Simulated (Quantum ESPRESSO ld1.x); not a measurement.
Values are calculated unless marked as measured or tabulated.
The mean radii <r> (bohr) of the occupied orbitals of an atom or ion are listed with their occupations. Level of theory: non-relativistic Kohn-Sham, LDA (Slater exchange, VWN5 correlation), spin-unpolarised, spherical densities, point nucleus (ld1.x of Quantum ESPRESSO 7.5).

orbital  occ.      <r>
1s          2  0.01740
2s          2  0.07293
2p          6  0.06154
3s          2   0.1802
3p          6   0.1710
3d         10   0.1484
4s          2   0.3563
4p          6   0.3519
4d          5   0.3390

Name the element and its charge.

Answer. Z = 87, francium, charge +46: Fr46+ in [Kr] 4d5. The 1s radius gives Z: for a bare nucleus <r> = 1.5/Z, 0.01724 bohr for Z = 87, and screening makes it slightly larger (0.01740 here). The occupations add up to 41, and the charge is Z minus that.

The calculation behind this needed 1.2 s of wall time on one thread (processor not recorded).
